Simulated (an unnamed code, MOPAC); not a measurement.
Si25Ge4H36 nanodot, form with Ge on sites drawn at random, neutral singlet in the gas phase. 

Cartesian coordinates (Å):
```xyz
65

Ge    -0.0174     0.0071    -0.0126
Si    -1.3882    -1.3886     1.3806
Si    -1.4044     1.3787    -1.4127
Si     1.3802    -1.3806    -1.3869
Si     1.3693     1.3913     1.3746
Si    -2.7360    -2.7385    -0.0045
Si    -2.7558    -0.0192    -2.7420
Si    -2.7246    -0.0321     2.7715
Ge    -2.7612     2.7750    -0.0002
Si    -0.0022    -2.7258    -2.7425
Si     0.0030    -2.7431     2.7184
Ge     0.0251     2.7278    -2.7995
Si    -0.0043     2.7315     2.7444
Si     2.7269    -2.7353    -0.0054
Si     2.7654    -0.0161    -2.7213
Si     2.7211     0.0010     2.7170
Si     2.7242     2.7460     0.0001
Si    -4.0987    -1.4751    -1.4594
Ge    -4.1525     1.4612     1.5385
Si    -1.4738    -4.0775    -1.4843
Si    -1.4737    -1.4680    -4.0935
Si    -1.4624     1.4582     4.0980
Si    -1.4555     4.1213     1.5068
Si     1.4697    -4.0951     1.4568
Si     1.4694    -1.4773     4.0674
Si     1.5460     1.4253    -4.1342
Si     1.4865     4.1077    -1.4773
Si     4.0757    -1.4685     1.4604
Si     4.0850     1.4825    -1.4587
H     -3.6047    -3.6253     0.8586
H     -3.6392     0.8364    -3.6216
H     -3.5615    -0.9190     3.6652
H     -3.6675     3.6874    -0.8839
H      0.8606    -3.6047    -3.6195
H     -0.8617    -3.6184     3.5971
H     -0.8530     3.6269    -3.7241
H      0.8735     3.5854     3.6316
H      3.6069    -3.6028    -0.8764
H      3.6705    -0.8995    -3.5499
H      3.5966     0.8651     3.5962
H      3.6012     3.6137     0.8743
H     -4.7510    -2.4458    -2.4158
H     -5.1903    -0.7420    -0.7284
H     -5.3261     0.7424     0.8243
H     -4.7604     2.4670     2.5631
H     -2.4490    -4.6913    -2.4621
H     -0.7634    -5.1994    -0.7782
H     -2.4276    -2.4471    -4.7372
H     -0.7594    -0.7296    -5.1922
H     -2.4426     2.4258     4.7196
H     -0.7326     0.7654     5.2157
H     -2.4231     4.7443     2.4852
H     -0.7265     5.2347     0.8059
H      0.7556    -5.2071     0.7390
H      2.4420    -4.7206     2.4295
H      0.7537    -0.7717     5.1859
H      2.4523    -2.4446     4.6850
H      0.8519     0.6998    -5.2536
H      2.5290     2.3946    -4.7473
H      0.7397     5.2051    -0.7704
H      2.4737     4.7510    -2.4222
H      4.6988    -2.4366     2.4390
H      5.1903    -0.7575     0.7436
H      5.2073     0.7904    -0.7356
H      4.6994     2.4540    -2.4398
```
Charge 0, multiplicity 1.

All levels are single points at this geometry (PBE-D3(BJ)/def2-SVP); Pople sets use spherical d functions. Orbital energies aren't observables, and empty levels follow the basis.

PM3 in MOPAC gives gap (eV) = 5.42.

Q: Estimate the gap (eV) from each of these levels: PBE-D3(BJ)/def2-SVP in the unnamed code; PBE0-D3(BJ)/def2-SVP in the unnamed code; AM1 in MOPAC; PM6 in MOPAC; PM7 in MOPAC.

A: 
```
level                           gap (eV)
------------------------------  --------
PBE-D3(BJ)/def2-SVP in unnamed      3.72
PBE0-D3(BJ)/def2-SVP in unnamed     5.28
AM1 in MOPAC                        7.96
PM6 in MOPAC                        6.24
PM7 in MOPAC                        7.13
```
